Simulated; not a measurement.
`[GeH3][CH2]Br` + `CN[SiH2]F` → `C[N]([GeH3])[SiH2]F` + `CBr` at 500 K and 1 bar (ligand exchange at a Ge–C bond).

Isolated molecules relaxed with PBE0-D4/def2-TZVP; ΔE leaves out vibrations. CCSD(T)/CBS adds triple-zeta CCSD(T) − MP2 to the extrapolated MP2 energy (def2 sets, frozen cores). For Br, Ge outer-core shells are correlated without core-valence functions, which leaves a few kJ/mol of doubt a bond. Scalar relativity is left out up to krypton. Each species was taken in one conformer, which may not be the lowest.

```
              species  CCSD(T)/CBS energy (Eh)  H − E (kJ/mol)  S (J/(mol·K))
      `[GeH3][CH2]Br`              -4690.47995           169.3          371.4
          `CN[SiH2]F`               -485.32263           236.7          372.4
`C[N]([GeH3])[SiH2]F`              -2562.63827           287.2          460.5
                `CBr`              -2613.17401           118.3          270.7
```

H − E and S are ideal-gas, rigid-rotor, harmonic terms from PBE0-D4/def2-TZVP, for one conformer and one mirror image of each species. 1 Eh = 2625.50 kJ/mol, R = 8.31446 J/(mol·K).

By hand: ΔE, ΔH, ΔS and ΔG.

ΔE = (-2562.63827) + (-2613.17401) − (-4690.47995) − (-485.32263) = -0.00970 Eh = -25.5 kJ/mol. Δ(H − E) = 287.2 + 118.3 − 169.3 − 236.7 = -0.5, so ΔH = -26.0 kJ/mol. ΔS = 460.5 + 270.7 − 371.4 − 372.4 = -12.6 J/(mol·K). ΔG = -26.0 − 500 × (-12.6)/1000 = -19.7 kJ/mol.

By hand: the equilibrium constant, and the temperature at which ΔG would vanish if ΔH and ΔS stayed fixed.

log₁₀ K = −ΔG/(RT ln 10) = 2.1. ΔG = 0 at ΔH/ΔS = 2063 K, though so small a ΔS makes that figure unsure.

The number of gas molecules stays the same, so ΔS is small and ΔH decides. A doubt of 5 kJ/mol in ΔE shifts log₁₀ K by 0.5 here. Other conformers and mirror images would add mixing entropy, several J/(mol·K) or more a flexible species. Modes under 60 cm⁻¹, often nearly free rotors, make the harmonic entropy too high. These are equilibria of isolated gas molecules and say nothing of rates. Largest T1 diagnostic: 0.012 (customary marks: 0.02 for closed shells, 0.045 for open ones).

Wall-clock times of runs on species here (5 to 13 atoms): PBE0-D4/def2-TZVP relaxation (4 runs), 9 to 42 s each on 2 to 4 threads, plus one NVIDIA H100 GPU for one of the runs; PBE0-D4/def2-TZVP vibrational analysis (4 runs), 26 s to 3.2 min each on 2 to 4 threads, plus one NVIDIA H100 GPU for one of the runs. They ran on AMD EPYC 7R13 or Arm Neoverse V2 (where recorded). Some hosts and some GPUs were shared with other jobs. The program was a development build.
